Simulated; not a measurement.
Reactions of CH6AlFSi, SMILES `F[CH2][AlH][SiH3]`.

Program: an electronic-structure code. Geometries: PBE0-D4/def2-TZVP. ΔE: electronic, gas phase. CBS: MP2 limit from def2 TZ/QZ plus the TZ coupled-cluster correction, frozen cores. This one scheme is used for every species. DFT in def2-TZVPP. B3LYP here is the variant with VWN-RPA as its local correlation; programs differ in this. Elements past krypton have def2 core potentials. For Ge, I outer-core shells are correlated without core-valence functions, which leaves a few kJ/mol of doubt a bond. Scalar relativity is left out up to krypton. One conformer a species, not always the lowest. Close contacts that the SMILES don't draw, and that count in the energies: H···Al 2.01 Å in `[AlH2][S][AlH][SiH3]`; H···Al 1.82 Å in `[AlH2][SiH2][O][AlH][SiH3]`.

| reaction | B3LYP-D4 (kcal/mol) | PBE0-D4 (kcal/mol) | ωB97X-V (kcal/mol) | CCSD(T)/CBS(def2) (kcal/mol) |
| --- | --- | --- | --- | --- |
| `F[CH2][AlH][SiH3]` + `O[SiH2][SiH3]` → trisilane + `[OH][AlH][CH2]F` | -17.0 | -16.6 | -16.5 | -16.9 |
| `F[CH2][AlH][SiH3]` + `S[CH2][GeH3]` → `[SiH3]S[CH2][GeH3]` + `F[CH2][AlH2]` | -11.0 | -9.3 | -10.8 | -11.3 |
| `F[CH2][AlH][SiH3]` + `[AlH2][SH]` → `[AlH2][S][AlH][SiH3]` + fluoromethane | -34.9 | -38.8 | -35.8 | -37.7 |
| `F[CH2][AlH][SiH3]` → `[AlH2][SiH3]` + `[CH]F` | 91.1 | 96.3 | 91.5 | 90.7 |
| `F[CH2][AlH][SiH3]` → `F[SiH2][CH2][AlH2]` | -59.7 | -58.0 | -60.2 | -63.4 |
| `F[CH2][AlH][SiH3]` + H–F → `F[CH2][AlH][F]` + SiH₄ | -44.5 | -39.4 | -43.8 | -43.2 |
| `F[CH2][AlH][SiH3]` + `O[SiH2][AlH2]` → `[AlH2][SiH2][O][AlH][SiH3]` + fluoromethane | -54.4 | -59.0 | -55.5 | -57.3 |
| `F[CH2][AlH][SiH3]` + `OBF` → `FBO[SiH3]` + `F[CH2][AlH2]` | -18.1 | -13.5 | -17.8 | -18.0 |
| `F[CH2][AlH][SiH3]` + H₂ → `F[CH2][AlH2]` + SiH₄ | -3.2 | -0.7 | -3.5 | -2.7 |
| `F[CH2][AlH][SiH3]` + HI → `F[CH2][AlH][I]` + SiH₄ | -35.9 | -34.8 | -35.9 | -37.4 |

Largest T1 diagnostic: 0.018, for `[CH]F`.

Wall-clock times of runs on species here (2 to 13 atoms): PBE0-D4/def2-TZVPP single point (23 runs), 0.05 to 8.5 s each on 2 to 4 threads; wB97X-V/def2-TZVPP single point (23 runs), 0.15 to 20 s each on 2 to 4 threads; CCSD(T)/def2-TZVPP single point (23 runs), 0.1 s to 15 min each on 2 to 4 threads, plus one NVIDIA H100 GPU for 2 of the runs; PBE0-D4/def2-TZVP vibrational analysis (23 runs), 0.15 s to 5 min each on 2 to 4 threads. They ran on various AMD EPYC, Arm Neoverse and Intel Xeon processors (where recorded). Some hosts and some GPUs were shared, and the program was a development build.
